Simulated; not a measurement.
Relaxation of H6O2Si2 (intended: SMILES O[SiH](O)[SiH3]; H6 moved onto Si4). Method: PBE/def2-TZVP, restricted.

Input:
```yaml
crystal:
  periodic: [false, false, false]
  atoms:
    - { symbol: O, position_ang: [-1.4731, -1.3315, -0.9369] }
    - { symbol: Si, position_ang: [-0.8414, -0.3256, 0.3016] }
    - { symbol: O, position_ang: [-1.4992, 1.2524, 0.1495] }
    - { symbol: Si, position_ang: [1.3818, -0.2281, 0.1128] }
    - { symbol: H, position_ang: [-2.4442, -1.3786, -0.7491] }
    - { symbol: H, position_ang: [0.4398, 0.8904, -0.0369] }
    - { symbol: H, position_ang: [-1.166, 1.7398, 0.9446] }
    - { symbol: H, position_ang: [1.7356, 0.3263, -1.2023] }
    - { symbol: H, position_ang: [1.9432, -1.5807, 0.2442] }
    - { symbol: H, position_ang: [1.9234, 0.6356, 1.1724] }
basis:
  gaussian: { orbitals: def2-TZVP }
hamiltonian:
  xc: pbe
magnetization:
  spin_polarized: false
relax:
  f_tol: 0.004
  max_steps: 150
  escape_saddle: false
```

Output:

```
[...]
reference -19937.95994944 eV, -732.7065137072 hartree; 25, 25 occupied and 147, 147 virtual orbitals, 1070 factors
relax step 145: F+E_penalty+E_count = -19937.95990089 eV  Δ(F+E_penalty+E_count) = -2.494e-5 eV  max|allowed force component| = 1.354e-2 eV/Å  Δτ_max = 0.0117 Å  (30 SCF iters, accepted)
these checks for a lower state are left out or cut short: starts, cluster_reference, orbital_swaps, neighbouring_geometries, increment
integrals: 0.08 GiB planned
1070 factors; their error is unknown
mean field: 0.53 GiB planned
mean field -19937.95991283 eV, -732.7065123619 hartree, gradient 1.5e-5 eV, S^2 0.000000; 0 other end points of the search recorded, 0 dependent functions left out
the calculation of the forces begins
reference -19937.95996140 eV, -732.7065141467 hartree; 25, 25 occupied and 147, 147 virtual orbitals, 1070 factors
relax step 146: F+E_penalty+E_count = -19937.95991283 eV  Δ(F+E_penalty+E_count) = -1.194e-5 eV  max|allowed force component| = 6.959e-3 eV/Å  Δτ_max = 0.0108 Å  (30 SCF iters, accepted)
these checks for a lower state are left out or cut short: starts, cluster_reference, orbital_swaps, neighbouring_geometries, increment
integrals: 0.08 GiB planned
1070 factors; their error is unknown
mean field: 0.53 GiB planned
mean field -19937.95983069 eV, -732.7065093434 hartree, gradient 8.3e-6 eV, S^2 0.000000; 0 other end points of the search recorded, 0 dependent functions left out
the calculation of the forces begins
reference -19937.95987947 eV, -732.7065111360 hartree; 25, 25 occupied and 147, 147 virtual orbitals, 1070 factors
relax step 147: F+E_penalty+E_count = -19937.95983069 eV  Δ(F+E_penalty+E_count) = +8.214e-5 eV  max|allowed force component| = 6.539e-2 eV/Å  Δτ_max = 0.0579 Å  (31 SCF iters, rejected (line search))
these checks for a lower state are left out or cut short: starts, cluster_reference, orbital_swaps, neighbouring_geometries, increment
integrals: 0.08 GiB planned
1070 factors; their error is unknown
mean field: 0.53 GiB planned
mean field -19937.95993514 eV, -732.7065131819 hartree, gradient 1.7e-5 eV, S^2 0.000000; 0 other end points of the search recorded, 0 dependent functions left out
the calculation of the forces begins
reference -19937.95998381 eV, -732.7065149704 hartree; 25, 25 occupied and 147, 147 virtual orbitals, 1070 factors
relax step 148: F+E_penalty+E_count = -19937.95993514 eV  Δ(F+E_penalty+E_count) = -2.231e-5 eV  max|allowed force component| = 1.517e-2 eV/Å  Δτ_max = 0.0287 Å  (30 SCF iters, accepted)
these checks for a lower state are left out or cut short: starts, cluster_reference, orbital_swaps, neighbouring_geometries, increment
integrals: 0.08 GiB planned
1070 factors; their error is unknown
mean field: 0.53 GiB planned
mean field -19937.95994261 eV, -732.7065134565 hartree, gradient 1.6e-5 eV, S^2 0.000000; 0 other end points of the search recorded, 0 dependent functions left out
the calculation of the forces begins
reference -19937.95999135 eV, -732.7065152474 hartree; 25, 25 occupied and 147, 147 virtual orbitals, 1070 factors
relax step 149: F+E_penalty+E_count = -19937.95994261 eV  Δ(F+E_penalty+E_count) = -7.472e-6 eV  max|allowed force component| = 1.925e-2 eV/Å  Δτ_max = 0.0164 Å  (30 SCF iters, accepted)
these checks for a lower state are left out or cut short: starts, cluster_reference, orbital_swaps, neighbouring_geometries, increment
integrals: 0.08 GiB planned
1070 factors; their error is unknown
mean field: 0.53 GiB planned
mean field evaluation 1056: about -19937.9753 eV, gradient 3.0e-1 eV
mean field -19937.95995090 eV, -732.7065137609 hartree, gradient 2.4e-5 eV, S^2 0.000000; 0 other end points of the search recorded, 0 dependent functions left out
the calculation of the forces begins
reference -19937.95999965 eV, -732.7065155524 hartree; 25, 25 occupied and 147, 147 virtual orbitals, 1070 factors
relax step 150: F+E_penalty+E_count = -19937.95995090 eV  Δ(F+E_penalty+E_count) = -8.285e-6 eV  max|allowed force component| = 1.803e-2 eV/Å  Δτ_max = 0.0035 Å  (24 SCF iters, accepted)
Unfinished report: …
this run last wrote the structure of step 150 to last_step.txt
Error: geometry relaxation did not converge after 150 steps: max|allowed force component| = 1.80e-2 eV/Å (threshold 4.0e-3). Raise `relax.max_steps` over both its present limit and 150, loosen `relax.f_tol`, or start from a geometry closer to equilibrium. Where this run's directory can be resumed (`checkpoint.write`), a resume goes on for up to `relax.max_steps` more
```

The run did not converge; its last values are not results. Cause: geometry relaxation did not converge after 150 steps: max|allowed force component| = 1.80e-2 eV/Å (threshold 4.0e-3). Raise `relax.max_steps` over both its present limit and 150, loosen `relax.f_tol`, or start from a geometry closer to equilibrium. More steps would not restore the intended molecule: the Si–Si bond broke during the relaxation, and the steps shown are those of a loosely bound complex of Si(OH)2 and SiH4.
